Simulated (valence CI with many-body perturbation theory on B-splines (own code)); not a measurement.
**E1 line list for Bh94+**

Computed by configuration interaction combined with many-body perturbation theory (CI+MBPT): three valence electrons over a frozen Dirac-Fock core [Ne], a basis of 11 s, 11 p, 9 d, 7 f, 5 g, 2 h, 1 i functions for each j, with the one-electron correlation potential Σ1, the two-electron term Σ2, the three-electron term Σ3, Breit, model QED; selected CI, second order for the rest (own B-spline code, finite nucleus).

The last digits are not significant, and no measured levels were compared; by estimate large intervals hold to a few tenths of a per cent, small ones and those within an open d or f shell to about a per cent.

Lines 151 to 200 of 245 in falling wavelength, among levels below 467.34 Ry, chosen from the strongest by gf and those to the six lowest levels. Wavelengths and rates use the calculated energies. Electric multipoles are in the length gauge, E1 and E2 with the static RPA response of the core. Weak lines are less certain than strong ones. Lines between different terms over intervals too small for the method are left out, as are lines whose strength nearly cancels. The highest levels of a list are the least certain.

Levels are named by their leading jj configuration (3d3/2^4 stands for four electrons in 3d with j = 3/2), which in mixed levels can hold well under half, so a name can repeat and another be missing. Letters in brackets count levels of one name in rising energy.

| λ vac (nm) | Upper | Lower | A (s⁻¹) | S (a.u.) |
| --- | --- | --- | --- | --- |
| 0.4608 | (3s 3d3/2 3d5/2) J=7/2 [b] | (3s 3p1/2 3d5/2) J=7/2 | 5.67e+13 | 2.19e-02 |
| 0.4604 | (3p1/2 3p3/2 3d5/2) J=5/2 [b] | (3s 3p1/2 3d5/2) J=5/2 [a] | 1.63e+13 | 4.71e-03 |
| 0.4603 | (3s 3p3/2 3d3/2) J=3/2 [b] | (3s 3p1/2 3p3/2) J=1/2 | 6.47e+13 | 1.25e-02 |
| 0.4602 | (3p1/2 3p3/2^2) J=3/2 | (3s 3p1/2 3p3/2) J=3/2 [a] | 7.71e+12 | 1.48e-03 |
| 0.4601 | (3p1/2 3p3/2 3d3/2) J=5/2 [b] | (3s 3p1/2 3d3/2) J=5/2 | 4.02e+13 | 1.16e-02 |
| 0.4597 | (3p1/2 3p3/2 3d3/2) J=1/2 [b] | (3p1/2^2 3p3/2) J=3/2 | 5.69e+13 | 5.45e-03 |
| 0.4593 | (3s 3p3/2 3d3/2) J=5/2 [b] | (3s 3p1/2 3p3/2) J=5/2 | 8.24e+13 | 2.37e-02 |
| 0.4592 | (3s 3p1/2 3d3/2) J=1/2 | (3s 3p1/2^2) J=1/2 | 8.67e+13 | 8.28e-03 |
| 0.4587 | (3s 3d3/2 3d5/2) J=5/2 [b] | (3s 3p1/2 3d5/2) J=3/2 | 4.65e+13 | 1.33e-02 |
| 0.4586 | (3p1/2 3d3/2^2) J=1/2 | (3p1/2^2 3d3/2) J=3/2 | 6.62e+13 | 6.30e-03 |
| 0.4586 | (3s 3d3/2 3d5/2) J=5/2 [a] | (3s 3p1/2 3d5/2) J=5/2 [a] | 6.65e+13 | 1.90e-02 |
| 0.4584 | (3s 3d3/2^2) J=1/2 | (3s 3p1/2 3d3/2) J=3/2 [b] | 1.15e+14 | 1.09e-02 |
| 0.4582 | (3s 3d3/2 3d5/2) J=7/2 [c] | (3s 3p1/2 3d5/2) J=5/2 [b] | 9.36e+13 | 3.55e-02 |
| 0.4581 | (3p1/2 3d3/2^2) J=3/2 | (3p1/2^2 3d3/2) J=3/2 | 1.30e+14 | 2.47e-02 |
| 0.4581 | (3s 3d3/2 3d5/2) J=5/2 [b] | (3s 3p1/2 3d5/2) J=5/2 [b] | 6.62e+13 | 1.88e-02 |
| 0.4577 | (3s 3p3/2 3d3/2) J=1/2 [a] | (3s 3p1/2 3p3/2) J=3/2 [a] | 6.55e+13 | 6.20e-03 |
| 0.4573 | (3s 3d3/2 3d5/2) J=9/2 | (3s 3p1/2 3d5/2) J=7/2 | 1.19e+14 | 5.63e-02 |
| 0.4569 | (3s 3p3/2 3d3/2) J=3/2 [a] | (3s 3p1/2 3p3/2) J=3/2 [a] | 1.27e+14 | 2.40e-02 |
| 0.4567 | (3s 3d3/2 3d5/2) J=3/2 [a] | (3s 3p1/2 3d5/2) J=5/2 [a] | 7.52e+13 | 1.41e-02 |
| 0.4564 | (3s 3d3/2 3d5/2) J=3/2 [b] | (3s 3p1/2 3d5/2) J=3/2 | 8.21e+13 | 1.54e-02 |
| 0.4564 | (3s 3d3/2 3d5/2) J=7/2 [b] | (3s 3p1/2 3d5/2) J=5/2 [a] | 1.99e+13 | 7.48e-03 |
| 0.4558 | (3s 3d3/2 3d5/2) J=3/2 [b] | (3s 3p1/2 3d5/2) J=5/2 [b] | 5.03e+13 | 9.39e-03 |
| 0.4557 | (3s 3p3/2 3d3/2) J=3/2 [b] | (3s 3p1/2 3p3/2) J=3/2 [b] | 9.54e+13 | 1.78e-02 |
| 0.4556 | (3s 3d3/2^2) J=3/2 | (3s 3p1/2 3d3/2) J=3/2 [a] | 8.27e+13 | 1.54e-02 |
| 0.4553 | (3s 3d3/2 3d5/2) J=7/2 [c] | (3s 3p1/2 3d5/2) J=7/2 | 2.05e+13 | 7.63e-03 |
| 0.4552 | (3p1/2 3p3/2 3d3/2) J=3/2 [b] | (3p1/2^2 3p3/2) J=3/2 | 8.33e+13 | 1.55e-02 |
| 0.4552 | (3s 3d3/2 3d5/2) J=5/2 [b] | (3s 3p1/2 3d5/2) J=7/2 | 7.62e+12 | 2.13e-03 |
| 0.4551 | (3p1/2 3p3/2^2) J=1/2 | (3s 3p1/2 3p3/2) J=3/2 [a] | 2.95e+10 | 2.74e-06 |
| 0.4549 | (3s 3p1/2 3d3/2) J=3/2 [b] | (3s 3p1/2^2) J=1/2 | 1.64e+14 | 3.05e-02 |
| 0.4549 | (3s 3p3/2 3d3/2) J=1/2 [b] | (3s 3p1/2 3p3/2) J=1/2 | 1.07e+14 | 9.95e-03 |
| 0.4545 | (3p1/2 3p3/2 3d3/2) J=5/2 [b] | (3s 3p1/2 3d3/2) J=3/2 [a] | 3.06e+12 | 8.52e-04 |
| 0.4545 | (3s^2 3d3/2) J=3/2 | (3s^2 3p1/2) J=1/2 | 1.67e+14 | 3.10e-02 |
| 0.4542 | (3s 3p3/2 3d3/2) J=5/2 [b] | (3s 3p1/2 3p3/2) J=3/2 [a] | 1.42e+13 | 3.93e-03 |
| 0.4542 | (3s 3d3/2^2) J=1/2 | (3s 3p1/2 3d3/2) J=1/2 | 1.05e+14 | 9.73e-03 |
| 0.4542 | (3s 3d3/2 3d5/2) J=1/2 | (3s 3p1/2 3d5/2) J=3/2 | 1.41e+14 | 1.30e-02 |
| 0.4529 | (3s 3p3/2 3d3/2) J=5/2 [c] | (3s 3p1/2 3p3/2) J=3/2 [b] | 1.46e+13 | 4.00e-03 |
| 0.4521 | (3s 3p3/2 3d3/2) J=3/2 [b] | (3s 3p1/2 3p3/2) J=5/2 | 1.06e+10 | 1.93e-06 |
| 0.4515 | (3s 3d3/2^2) J=5/2 | (3p1/2^2 3p3/2) J=3/2 | 5.74e+12 | 1.56e-03 |
| 0.4509 | (3s 3d3/2 3d5/2) J=5/2 [b] | (3s 3p1/2 3d5/2) J=5/2 [a] | 1.21e+13 | 3.29e-03 |
| 0.4507 | (3s 3d3/2^2) J=5/2 | (3s 3p1/2 3d3/2) J=5/2 | 5.64e+13 | 1.53e-02 |
| 0.4504 | (3s 3p3/2 3d3/2) J=1/2 [b] | (3s 3p1/2 3p3/2) J=3/2 [b] | 8.28e+11 | 7.47e-05 |
| 0.4494 | (3s 3p3/2 3d3/2) J=5/2 [c] | (3s 3p1/2 3p3/2) J=5/2 | 2.85e+13 | 7.66e-03 |
| 0.4490 | (3p1/2 3p3/2 3d3/2) J=3/2 [b] | (3s 3p1/2 3d3/2) J=3/2 [a] | 1.41e+13 | 2.52e-03 |
| 0.4471 | (3s 3p3/2 3d3/2) J=3/2 [b] | (3s 3p1/2 3p3/2) J=3/2 [a] | 4.53e+12 | 7.99e-04 |
| 0.4444 | (3s 3p3/2 3d3/2) J=5/2 [c] | (3s 3p1/2 3p3/2) J=3/2 [a] | 1.54e+12 | 4.00e-04 |
| 0.4420 | (3s 3p3/2 3d3/2) J=1/2 [b] | (3s 3p1/2 3p3/2) J=3/2 [a] | 8.03e+10 | 6.84e-06 |
| 0.3996 | (3s 3p3/2 3d5/2) J=5/2 [a] | (3s 3p1/2 3p3/2) J=3/2 [b] | 2.42e+11 | 4.57e-05 |
| 0.3969 | (3s 3p3/2 3d5/2) J=3/2 [a] | (3s 3p1/2 3p3/2) J=3/2 [b] | 5.04e+11 | 6.23e-05 |
| 0.3968 | (3s 3p3/2 3d5/2) J=5/2 [a] | (3s 3p1/2 3p3/2) J=5/2 | 6.86e+11 | 1.27e-04 |
| 0.3954 | (3s 3p3/2 3d5/2) J=7/2 [a] | (3s 3p1/2 3p3/2) J=5/2 | 4.07e+11 | 9.92e-05 |

Time and hardware: the calculation behind this took 71 s of wall time on one thread of AMD EPYC 9R45 (Zen 5). The host was shared with other jobs.
